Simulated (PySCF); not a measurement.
**Dipole moment and polarisability of TaCpMe4**

TaCpMe4, C9H17Ta (singlet state).
Cartesian coordinates in Å at the PBE0-D3(BJ)/def2-SVP level; atoms count from 1:
```xyz
27
C9H17Ta angstrom
Ta     0.031   -0.037   -0.196
C     -1.075    0.921    1.836
C      0.295    1.275    1.889
C      1.052    0.082    2.021
C      0.143   -1.010    2.049
C     -1.170   -0.487    1.935
H     -1.906    1.611    1.704
H      0.700    2.283    1.818
H      2.137    0.014    2.081
H      0.408   -2.063    2.129
H     -2.089   -1.069    1.897
C      2.095   -0.025   -0.957
H      2.083   -0.122   -2.057
H      2.684   -0.869   -0.559
H      2.631    0.907   -0.711
C      0.019    1.921   -1.204
H     -0.899    2.496   -0.999
H      0.073    1.757   -2.294
H      0.881    2.549   -0.920
C     -1.942   -0.145   -1.169
H     -2.518   -1.029   -0.848
H     -1.801   -0.217   -2.261
H     -2.558    0.748   -0.972
C      0.129   -2.106   -0.935
H      0.188   -2.095   -2.038
H     -0.760   -2.695   -0.655
H      1.019   -2.639   -0.563
```

Level: B3LYP/def2-SVPD (PySCF), static field, nuclei fixed, core orbitals frozen in the response. The polarisability tensor in these axes (au):

```
x   152.10  -0.12  -0.46
y    -0.12 151.90   0.16
z    -0.46   0.16 146.51
```

Question: What are the eigenvalues, a third of the trace, and Δα (Δα² = ½Σ(αi − αj)² over the three pairs)?

Answer: Principal values 146.47, 151.84 and 152.20 au; mean 150.17 au = 22.25 Å³ = 24.76 × 10⁻⁴⁰ C²·m²/J; Δα = 5.56 au (4 % of the mean).

Question: What is the dipole moment, and where does it point?

Answer: (-0.19, 0.19, 2.62) D, 2.64 D in size, pointing from the negative to the positive side. Measured along this direction, the outermost atoms are H13, H25, H18 and H22 at the negative end and C6, C2, H11, C5 and 6 more at the positive end.

Question: Estimate the molar refractivity from the static electronic polarisability.

Answer: Lorentz–Lorenz: R = (4π/3)N_A α = 2.5225 cm³/(mol·Å³) × 22.25 Å³ = 56.1 cm³/mol, in the limit of long wavelengths.

Question: Orientational against electronic polarisability at 273 K (dilute gas, rigid molecules)?

Answer: In Gaussian units μ²/3kT = 61.44 Å³ against 22.25 Å³, a ratio of 2.76; the Debye molar polarisation (4π/3)N_A(α + μ²/3kT) is 211.1 cm³/mol, leaving out the vibrational part.

Question: Form Σ f/ω² (atomic units) for the 10 lowest TDDFT singlets, given as eV and f, and set it beside the mean polarisability, which is this sum over all singlets: 3.15, 0.0133; 3.15, 0.0133; 3.88, 0.0045; 3.88, 0.0046; 4.09, 0.0001; 4.66, 0.0021; 4.66, 0.0023; 4.98, 0.0001; 5.01, 0.0007; 5.33, 0.0210.

Answer: They add up to 3.16 au, 2.1 % of the 150.17 au; the largest single term is 1.00 au, from the state at 3.15 eV. Terms in order: 1.00, 1.00, 0.22, 0.23, 0.00, 0.07, 0.08, 0.00, 0.02, 0.55 au. Higher excitations give the rest. The strengths listed sum to 0.062.

Question: Rayleigh depolarisation ratio (linearly polarised light, static tensor)?

Answer: ρ = 3Δα²/(45ᾱ² + 4Δα²) = 92.8/(1014821 + 123.7) = 9.14e-05.

Isolated species at its PBE0-D3(BJ)/def2-SVP geometry, gas phase. Atoms past krypton carry effective core potentials; spin–orbit coupling is left out.

These values come from a run that also computed excited states. Hardware: 2 threads of an Intel Xeon 6975P-C, shared host. Cost: 92 s wall, 3.4 min CPU (with the writing of density and orbital grids), 2.4 GiB resident at most.
